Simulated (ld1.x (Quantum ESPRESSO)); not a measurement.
## Co PAW: all-electron and pseudo phase curves

```json
{"Element": "cobalt", "Generator": "ld1.x (Quantum ESPRESSO) 7.5", "Type": "PAW", "Functional": "PBE", "Relativity": "scalar-relativistic", "Frozen core": "[Ar]", "Valence charge": "9", "Reference configuration": "3d7 4s2 4p0", "Partial waves": "4s (bound): rcut 1.85, rcutus 2.45 bohr; 4s channel at 0.1 Ry: rcut 1.85, rcutus 2.45 bohr; 4p (bound, empty): rcut 1.95, rcutus 2.60 bohr; 4p channel at 1.3 Ry: rcut 1.95, rcutus 2.60 bohr; 3d (bound): rcut 1.25, rcutus 1.55 bohr; 3d channel at 4.75 Ry: rcut 1.25, rcutus 1.55 bohr", "Local potential": "all-electron potential smoothed inside 2.05 bohr (lloc = -1)", "Core correction": "Bessel-smoothed model core inside 0.85 bohr", "Augmentation charge": "BESSEL, radius 1.30 bohr"}
```

The phase is arctan(r·u′/u) with u = r·R(r), unwrapped; energies in Ry, scanned from -3 to 5 Ry. A pole is an energy at which the radial function vanishes at the test radius. The pseudo phase is shifted by a multiple of π to meet the all-electron one at the reference energy, and phase errors are pseudo minus all-electron; the curves can meet again beyond the range given. Levels narrower than the energy grid can be missing from the lists of poles.

| channel | radius (bohr) | reference energy (Ry) | poles, all-electron | poles, pseudo | unbroken range about the reference energy with phases within 0.05 rad | phase error 1 Ry above the reference energy (rad) |
| --- | --- | --- | --- | --- | --- | --- |
| s | 2.85 | -0.40 | 0.80 | 0.80, 4.39 | below 2.8 | -0.000 |
| p | 2.85 | -0.09 | 1.69 | 1.69 | below 3.8 | -0.000 |
| d | 2.85 | -0.60 | -0.54, 3.31 | -0.54, 3.31 | the whole range | +0.000 |

Phases in the s channel:

```csv
E (Ry),all-electron,pseudo
-3.00,1.336,1.335
-2.76,1.321,1.321
-2.52,1.304,1.304
-2.28,1.283,1.283
-2.04,1.256,1.256
-1.80,1.220,1.220
-1.56,1.169,1.169
-1.32,1.093,1.093
-1.08,0.963,0.963
-0.84,0.705,0.705
-0.60,0.123,0.123
-0.36,-0.692,-0.692
-0.12,-1.140,-1.140
0.12,-1.344,-1.344
0.36,-1.456,-1.456
0.60,-1.527,-1.527
0.84,-1.579,-1.579
1.08,-1.621,-1.622
1.32,-1.658,-1.659
1.56,-1.694,-1.695
1.80,-1.730,-1.732
2.04,-1.770,-1.774
2.28,-1.818,-1.825
2.52,-1.879,-1.895
2.76,-1.965,-2.001
3.00,-2.099,-2.193
3.24,-2.335,-2.623
3.48,-2.781,-3.493
3.72,-3.440,-4.145
3.96,-3.940,-4.434
4.20,-4.204,-4.601
4.44,-4.350,-4.746
4.68,-4.439,-4.961
4.92,-4.500,-5.640
```

The run behind this needed 3 s of wall time on one thread (processor not recorded).
